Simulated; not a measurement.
All-electron atom: Hs in [Rn] 5f14 6d6 7s2 (the NIST ground configuration). Calculated with a radial shooting solver on a logarithmic mesh with Libxc functionals: scalar-relativistic Kohn-Sham, LDA (Slater exchange, VWN5 correlation), spin-polarised, spherical densities, finite nucleus; open shells are filled with parallel spins first (spin-orbit coupling, left out, can overturn this in heavy ions); Fermi nuclear charge, rms radius 5.97 fm (estimated from 0.836 A^(1/3) + 0.57 fm); hard spherical wall at 4 bohr.

Normalised radial functions P(r) = r R(r), r in bohr:

r         7s down  7p down
0.001269   0.0564   0.0036
0.001954   0.0660   0.0070
0.00301    0.0717   0.0133
0.004637   0.0678   0.0246
0.007142   0.0464   0.0436
0.011      0.0009   0.0715
0.01695   -0.0617   0.1017
0.0261    -0.1024   0.1088
0.04021   -0.0529   0.0482
0.06144    0.0868  -0.0831
0.09464    0.1260  -0.1453
0.1458    -0.1005   0.0497
0.2245    -0.1456   0.1994
0.3459     0.2264  -0.1382
0.5327     0.0447  -0.2228
0.8206    -0.4089   0.3421
1.264      0.0775   0.3218
1.947      0.7596  -0.4880
2.999      0.6051  -0.7727

7s down: eigenvalue 0.832 eV, 6 radial nodes at r = 0.0111, 0.0479, 0.124, 0.269, 0.550, 1.21 bohr, <r> = 2.29 bohr, 90 % of the charge inside 3.09 bohr. 7p down (empty): eigenvalue 14.448 eV, 5 radial nodes at r = 0.0477, 0.135, 0.302, 0.642, 1.53 bohr, <r> = 2.50 bohr, 90 % of the charge inside 3.28 bohr.

Time and hardware: the calculation behind this took 0.26 s (wall time) on one thread (processor not recorded).
